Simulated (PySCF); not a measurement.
Bis(difluoroboryl)methane, CH₂B₂F₄.
SMILES: `FB(F)CB(F)F`

Torsions of this conformer, `[F:1][B:2]([F:3])[CH2:4][B:5]([F:6])[F:7]`: F1–B2–C4–B5 87°, B2–C4–B5–F6 96°.

The closed-shell ground state was solved at several levels (PySCF, density fitting, gas phase, non-relativistic). The structure is a single PBE0-D3(BJ)/def2-SVP conformer in the gas phase; no vibrational or solvent corrections.

| level | basis functions | HOMO (eV) | LUMO (eV) | gap (eV) | dipole (D) |
| --- | --- | --- | --- | --- | --- |
| PBE0/6-31G | 67 | -10.41 | -0.85 | 9.56 | 2.11 |
| PBE0/aug-cc-pVDZ | 179 | -10.39 | -0.82 | 9.57 | 1.86 |
| PBE0/cc-pVDZ | 108 | -10.15 | -0.51 | 9.64 | 1.75 |
| wB97X-D/pcSseg-2 | 280 | -12.29 | 1.18 | 13.47 | 1.88 |
| PBE0/6-311+G(2d,p) | 201 | -10.45 | -0.85 | 9.60 | 1.92 |
| PBE0/def2-SVP | 108 | -10.25 | -0.56 | 9.69 | 1.79 |
| LDA/pcSseg-2 | 280 | -8.96 | -2.10 | 6.86 | 1.84 |
| B3LYP/pcSseg-2 | 280 | -10.16 | -1.05 | 9.11 | 1.89 |
| PBE0/IGLO-III | 265 | -10.39 | -0.77 | 9.62 | 1.87 |
| CAM-B3LYP/pcSseg-2 | 280 | -11.90 | 0.30 | 12.20 | 1.93 |

**Question.** What might PBE0/STO-3G (37 basis functions) give for the same quantities?

**Answer.** HOMO -5.88 eV, LUMO 3.42 eV, gap 9.30 eV, dipole 0.38 D.

**Question.** Over all these levels, which gives the widest orbital gap and which the narrowest?

**Answer.** wB97X-D/pcSseg-2 (range-separated hybrid) has the widest, 13.47 eV, and LDA/pcSseg-2 (LDA) the narrowest, 6.86 eV. The two share the basis. From the narrowest to the widest the HOMO moves by -3.33 eV and the LUMO by +3.28 eV.

**Question.** How much does the basis alone move the frontier levels among the 7 PBE0 rows (the withheld one included)?

**Answer.** The HOMO by 4.57 eV and the LUMO by 4.27 eV. By rising basis size (HOMO, LUMO in eV): STO-3G -5.88, 3.42; 6-31G -10.41, -0.85; cc-pVDZ -10.15, -0.51; def2-SVP -10.25, -0.56; aug-cc-pVDZ -10.39, -0.82; 6-311+G(2d,p) -10.45, -0.85; IGLO-III -10.39, -0.77.

**Question.** How far do the dipole and the HOMO energy spread over the levels?

**Answer.** The dipole runs from 0.38 to 2.11 D (mean 1.75 D) and the HOMO from -12.29 to -5.88 eV.

Timing: 11 timed runs behind this (inputs of 9 atoms) took 2.7 to 46 s of wall time each (median 13 s), on one thread of Arm Neoverse V1 or Arm Neoverse V2. Of these: PBE0/STO-3G NMR shielding, 2.7 s; PBE0/def2-SVP NMR shielding, 5.3 s; PBE0/aug-cc-pVDZ NMR shielding, 11 s; PBE0/IGLO-III NMR shielding, 19 s; LDA/pcSseg-2 NMR shielding, 33 s; wB97X-D/pcSseg-2 NMR shielding, 46 s. Each time covers all that its run computed. The hosts were shared with other jobs.
